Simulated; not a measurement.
Problem. Name a neutral molecule of C, F, Ge and H with HOMO–LUMO gap (PBE/def2-TZVPP) between 5.25 and 5.55 eV and LUMO energy (PBE0/def2-TZVPP) between -0.30 and 0.00 eV (PBE0-D4/def2-TZVP geometry).

Solution. `F[C]1=[CH][GeH]1[F]` (5.52 eV, -0.29 eV); `F/C=[CH]/[GeH3]` (5.43 eV, -0.11 eV); `C=[C](F)[GeH2][CH3]` (5.35 eV, -0.06 eV); `C=[C](C)[GeH2][F]` (5.38 eV, -0.28 eV); `FC(F)=[CH][GeH3]` (5.43 eV, -0.08 eV); `FC1=C[C]1(F)[GeH3]` (5.51 eV, -0.20 eV). Other molecules can fit too; these were computed, each in one conformer that needn't be the lowest.

Wall time of a run on species here: PBE0-D4/def2-TZVP vibrational analysis, 3.3 min. It ran on 4 threads of Intel Xeon Platinum 8488C. Shared host; development build.
